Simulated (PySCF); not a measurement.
# Radial density of Am (americium, neutral)

wB97X-V, [Rn] 5f7 7s1 7p1, high-spin 10P determinant (an excited configuration). Calculation: PySCF 2.14, in cc-pVDZ-X2C; the spin-free X2C one-electron Hamiltonian (Gaussian nucleus).

| r (bohr) | 4πr²ρ (e/bohr) | 4πr²(ρα − ρβ) |
| --- | --- | --- |
| 0.0110 | 133.9 | 0.0023 |
| 0.0185 | 123.0 | 0.0047 |
| 0.0311 | 174.7 | 0.0091 |
| 0.0524 | 170.4 | 0.0044 |
| 0.0881 | 161.9 | 0.1389 |
| 0.148 | 150.4 | 0.8622 |
| 0.249 | 128.4 | 1.4225 |
| 0.419 | 70.20 | 0.0322 |
| 0.705 | 40.83 | 4.2436 |
| 1.19 | 16.98 | 5.6644 |
| 1.99 | 5.521 | 1.5077 |
| 3.35 | 0.8091 | 0.5705 |
| 5.64 | 0.3259 | 0.3242 |
| 9.49 | 0.03605 | 0.0360 |
| 16.0 | 1.738e-05 | 0.0000 |

Densities and radii are taken from the X2C orbitals without a picture-change correction, which distorts them close to the nucleus.

Spin-orbit coupling, absent here, splits the open shell strongly.
